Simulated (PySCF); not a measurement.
Match the calculated data to a structure.

All candidates are C4H6N2O.

- Dipole: 2.96 D [PBE0/def2-SVPD]
- XPS: C1s 291.8, C1s 292.6, C1s 293.3, C1s 294.0, N1s 405.1, N1s 405.4, O1s 539.2 eV [ΔSCF SCAN, pcX-2 on the ionised atom, pcseg-1 elsewhere, spin-free X2C]
- UV, strongest line: among the 8 lowest singlet transitions: S6 at 7.33 eV (169 nm, f = 0.038) [TDDFT PBE0/def2-SVPD]
- Rotational structure: rotational constants A, B, C: 3.826, 2.527, 1.708 GHz [GFN2-xTB]
- UV, first state: lowest singlet excitation: 5.01 eV (247 nm, f = 0.001) [TDDFT PBE0/def2-SVPD]
- Triplet: lowest triplet excitation (Tamm–Dancoff): 4.21 eV [TDA PBE0/def2-SVPD]
- Polarisability: 61.5 au [PBE0/def2-SVPD]

Electronic properties: PySCF, gas phase, density fitting. Levels stand in brackets. The structure is a single GFN2-xTB conformer in the gas phase; no vibrational or solvent corrections.

Question: Which candidate is it?
A. `CNc1cnco1`
B. `C=NCOCC#N`
C. `[H]/N=C\C(=C)NC=O`
D. `[H]/N=C/C=C/NC=O`

Answer: B. It is `C=NCOCC#N`. Numbering: `[CH2:1]=[N:2][CH2:3][O:4][CH2:5][C:6]#[N:7]`. Its formula, C4H6N2O, gives 3 degrees of unsaturation: 0 rings and 3 π bonds in the structure found. The core levels belong to: C1s 291.8 eV, imine carbon [C1]; C1s 292.6 eV, nitrile carbon [C6]; C1s 293.3 eV, sp3 carbon bound to oxygen [C3]; C1s 294.0 eV, sp3 carbon bound to oxygen [C5]; N1s 405.1 eV, imine nitrogen [N2]; N1s 405.4 eV, nitrile nitrogen [N7]; O1s 539.2 eV, ether oxygen [O4]. The hole state at 291.8 eV has ⟨S²⟩ = 0.82 against 0.75, so that value is less sure. S1 is mainly HOMO→LUMO (weight 0.91); the largest Löwdin shares of the orbital it empties are 0.54 on the imine nitrogen, 0.14 on the imine carbon, 0.11 on the ether oxygen and 0.07 on an sp3 carbon bound to oxygen, of the orbital it fills 0.32 on the imine carbon, 0.27 on the imine nitrogen, 0.06 on the nitrile carbon and 0.06 on a hydrogen on a C=N carbon. The optimised geometry has point group C1 and is an asymmetric top.

The others, at the same levels:
- `CNc1cnco1` fails: its computed core binding energies are C1s 290.5, C1s 292.0, C1s 292.2, C1s 292.8, N1s 404.6, N1s 405.9, O1s 540.2 eV, lowest singlet excitation is 5.26 eV (236 nm, f = 0.008) (against 5.01 eV) and lowest triplet excitation (Tamm–Dancoff) is 3.81 eV (against 4.21 eV).
- `[H]/N=C/C=C/NC=O` fails: its computed lowest singlet excitation is 4.50 eV (275 nm, f = 0.001) (against 5.01 eV), lowest triplet excitation (Tamm–Dancoff) is 3.12 eV (against 4.21 eV) and static isotropic polarisability is 79.9 au (against 61.5 au).
- `[H]/N=C\C(=C)NC=O` fails: its computed lowest singlet excitation is 4.69 eV (264 nm, f = 0.002) (against 5.01 eV), lowest triplet excitation (Tamm–Dancoff) is 3.21 eV (against 4.21 eV) and static isotropic polarisability is 70.2 au (against 61.5 au).

Each candidate is one conformer, not necessarily the lowest. The conformers computed, where there is a choice (atom-mapped SMILES and torsion angles):
- `[CH2:1]=[N:2][CH2:3][O:4][CH2:5][C:6]#[N:7]`: C1–N2–C3–O4 12°, N2–C3–O4–C5 87°, C3–O4–C5–C6 -68°
- `[CH3:1][NH:2][c:3]1[cH:4][n:5][cH:6][o:7]1`: C1–N2–C3–C4 -24°
- `[H]/[N:1]=[CH:2]/[CH:3]=[CH:4]/[NH:5][CH:6]=[O:7]`: N1–C2–C3–C4 180°, C3–C4–N5–C6 180°, C4–N5–C6–O7 0°
- `[H]/[N:4]=[CH:3]\[C:2](=[CH2:1])[NH:5][CH:6]=[O:7]`: C1–C2–C3–N4 180°, C1–C2–N5–C6 0°, C2–N5–C6–O7 0°

Timing: 6 timed runs behind this (inputs of 13 atoms) needed 18 to 72 s of wall time each (median 45 s), on one thread of Arm Neoverse N1 or Arm Neoverse V1 (where recorded). Some hosts were shared with other jobs.
